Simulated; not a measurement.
Reactions of CH4FNOS (`NC(O)(F)S`).

Computed with an electronic-structure code on PBE0-D4/def2-TZVP structures; ΔE is electronic, products minus reactants. CBS: MP2 limit from def2 TZ/QZ plus the TZ coupled-cluster correction, frozen cores. This one scheme is used for every species, atoms too. For atomizations the MP2-based limit and the directly extrapolated one differ by several kJ/mol either way, and by 10 to 25 for some Ge, Se and Sn compounds, so smaller differences from it don't rank the levels. Functionals use def2-TZVPP. Open shells (•) are unrestricted, without spin–orbit coupling. Spin–orbit coupling would lower the free atoms: a little for C, F, O, S. Each species was taken in one conformer, which may not be the lowest.

```json
{"reaction": "`NC(O)(F)S` + H–F → `NC(F)(F)S` + H₂O", "CCSD(T)/CBS(def2) (eV)": "0.12"}
{"reaction": "`NC(O)(F)S` + H–F → `NC(O)(F)F` + H₂S", "CCSD(T)/CBS(def2) (eV)": "-0.21"}
{"reaction": "`NC(O)(F)S` + acetylene → `C#CC(O)(F)S` + NH₃", "CCSD(T)/CBS(def2) (eV)": "0.11"}
{"reaction": "`NC(O)(F)S` + H₂ → `NC(F)S` + H₂O", "CCSD(T)/CBS(def2) (eV)": "-0.55"}
{"reaction": "`NC(O)(F)S` + CH₄ → `CC(N)(O)S` + H–F", "CCSD(T)/CBS(def2) (eV)": "?"}
{"reaction": "`NC(O)(F)S` + `[SiH3]Cl` → `OC(F)(S)[SiH2]Cl` + NH₃", "CCSD(T)/CBS(def2) (eV)": "-0.04"}
{"reaction": "`NC(O)(F)S` → C• + F• + 4 H• + N• + O• + S•", "CCSD(T)/CBS(def2) (eV)": "33.22"}
{"reaction": "`NC(O)(F)S` + H₂O → `NC(O)(O)F` + H₂S", "CCSD(T)/CBS(def2) (eV)": "?"}
```

(1) Fill in the missing values. (An estimate is asked.)

Largest T1 diagnostic: 0.013, for `C#C`.

Results:

(1) The program gave: `NC(O)(F)S` + CH₄ → `CC(N)(O)S` + H–F: -0.08 eV; `NC(O)(F)S` + H₂O → `NC(O)(O)F` + H₂S: -0.29 eV.

Wall times of runs on species here (2 to 12 atoms): PBE0-D4/def2-TZVPP single point (16 runs), 0.05 to 4.1 s each; PBE0-D4/def2-TZVP vibrational analysis (14 runs), 0.15 s to 2.3 min each; PBE0-D4/def2-TZVP relaxation (16 runs), 0.15 s to 1.7 min each; CCSD(T)/def2-TZVPP single point (16 runs), 0.1 s to 4.9 min each. They ran on 2 to 4 threads of various AMD EPYC, Arm Neoverse and Intel Xeon processors (where recorded). Some hosts were shared, so the times are rough. The program was a development build.
